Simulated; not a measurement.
Mulliken charges of CH₄F₂OSi₂, SMILES `FC1(F)O[SiH2][SiH2]1` from PBE/def2-TZVPP (PBE0-D4/def2-TZVP geometry).

```csv
atom,x (Å),y (Å),z (Å),charge (e)
F1,-2.263,-0.129,-0.090,-0.145
C2,-1.013,-0.616,0.082,0.319
F3,-1.166,-1.875,0.552,-0.145
O4,-0.380,-0.669,-1.144,-0.249
Si5,1.034,0.258,-1.032,0.311
Si6,0.201,0.528,1.117,0.063
H7,1.007,1.381,-2.001,-0.049
H8,2.235,-0.577,-1.279,-0.049
H9,0.835,-0.166,2.264,-0.028
H10,-0.408,1.814,1.533,-0.028
```

**Question.** By hand: the dipole of these point charges (1 e Å = 4.8032 D).

**Answer.** Σ q r = (0.432, 0.289, 0.048) e Å, of length 0.522 e Å = 2.51 D.

**Question.** How does the dipole of the full density compare? (An estimate is asked.)

**Answer.** Computed: (0.485, 0.356, 0.141) e Å, 2.97 D; the point charges give 0.85 times that, at 8° from its direction.

Point charges leave out the atoms' own dipoles, such as those of lone pairs, and Mulliken's split depends on the basis, so the two needn't agree.

Wall times of runs on this molecule (10 atoms): PBE0-D4/def2-TZVPP single point, 3.8 s; PBE0-D4/def2-TZVP relaxation, 40 s. They ran on 4 threads of Arm Neoverse V1. The hosts were shared, so the times are rough. The program was a development build.
